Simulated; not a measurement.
CH3OS, charge -1, singlet, at a GFN2-xTB geometry (a state made from the parent by changing its charge) (a gas-phase anion, which may not be bound at this level); the program with WB97X/STO-3G.

Here is a job for the program.
Input:
```yaml
crystal:
  periodic: [false, false, false]
  atoms:
    - {symbol: C, position_ang: [-1.42861243, 0.33096091, 0.08648613]}
    - {symbol: S, position_ang: [0.21770956, -0.49266855, -0.16966695]}
    - {symbol: O, position_ang: [1.29026611, 0.55739148, 0.22489772]}
    - {symbol: H, position_ang: [-1.54065635, 0.62062658, 1.13092353]}
    - {symbol: H, position_ang: [-2.18846385, -0.39716180, -0.18745496]}
    - {symbol: H, position_ang: [-1.50468712, 1.21433476, -0.54689589]}
basis:
  gaussian:
    orbitals: STO-3G
hamiltonian:
  xc: {name: wB97X}
total_charge: -1
```

**Question.** What does the program print? Leave out banner, timings and long lists.

**Answer.** 
```
Functional definition: wB97X
278 factors; integrals over basis functions are off by at most 2.2e-5 eV
110 factors; integrals over basis functions are off by at most 1.3e-6 eV
mean field evaluation 1: about -13795.6116 eV, gradient 2.7e1 eV
mean field evaluation 2: about -13794.7857 eV, gradient 3.7e1 eV
mean field evaluation 4: about -13798.9451 eV, gradient 7.4e-1 eV
mean field evaluation 8: about -13798.9367 eV, gradient 1.7e-2 eV
mean field -13798.93670370 eV, -507.1015706058 hartree, gradient 3.2e-5 eV, S^2 0.000000; 0 other end points of the search recorded, 0 dependent functions left out
reference -13798.93669061 eV, -507.1015701247 hartree; 17, 17 occupied and 5, 5 virtual orbitals, 278 factors
Total energy: -13798.93669061 eV, -507.1015701247 hartree
```
